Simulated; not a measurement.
`[CH3][AlH][O]C[SiH3]` + `O[SiH2]F` → `O[SiH](F)C[SiH3]` + `[CH3][AlH][OH]`  (formal exchange of groups at a C–O bond)

Program: an electronic-structure code. Geometries: PBE0-D4/def2-TZVP. ΔE: electronic, gas phase. CCSD(T)/CBS is the MP2 limit (def2-TZVPP, def2-QZVPP) plus CCSD(T) − MP2 in def2-TZVPP, frozen cores. DFT in def2-TZVPP. B3LYP here is the variant with VWN-RPA as its local correlation; programs differ in this. One conformer a species, not always the lowest.

```json
{"level": "r2SCAN-D4", "ΔE (eV)": "-1.37"}
{"level": "B3LYP-D4", "ΔE (eV)": "-1.26"}
{"level": "HF/def2-TZVPP", "ΔE (eV)": "-1.20"}
{"level": "HF/def2-QZVPP", "ΔE (eV)": "-1.20"}
```

**Question.** What does CCSD(T)/CBS give? (An estimate is asked.)

**Answer.** Computed: -1.38 eV. The listed levels differ from it by 0.01, 0.12, 0.18, 0.18 eV.

Largest T1 diagnostic among the species: 0.012.

From PBE to PBE0 (25 % exact exchange), in def2-TZVPP and without D4, ΔE moves by −0.05 eV. In def2-TZVPP, CCSD(T) changes the Hartree–Fock value by −0.14 eV (the triples alone add −0.01 eV) and MP2 changes it by −0.22 eV.

CCSD(T)/CBS has its own doubt, a few kJ/mol and more with outer-core shells, so smaller differences from it don't rank the levels.

Wall times of runs on species here (6 to 14 atoms): PBE0-D4/def2-TZVPP single point (4 runs), 1.4 to 5.5 s each; CCSD(T)/def2-TZVPP single point (4 runs), 16 s to 17 min each. They ran on 2 to 4 threads of Arm Neoverse V1 (where recorded). Some hosts were shared, so the times are rough. The program was a development build.
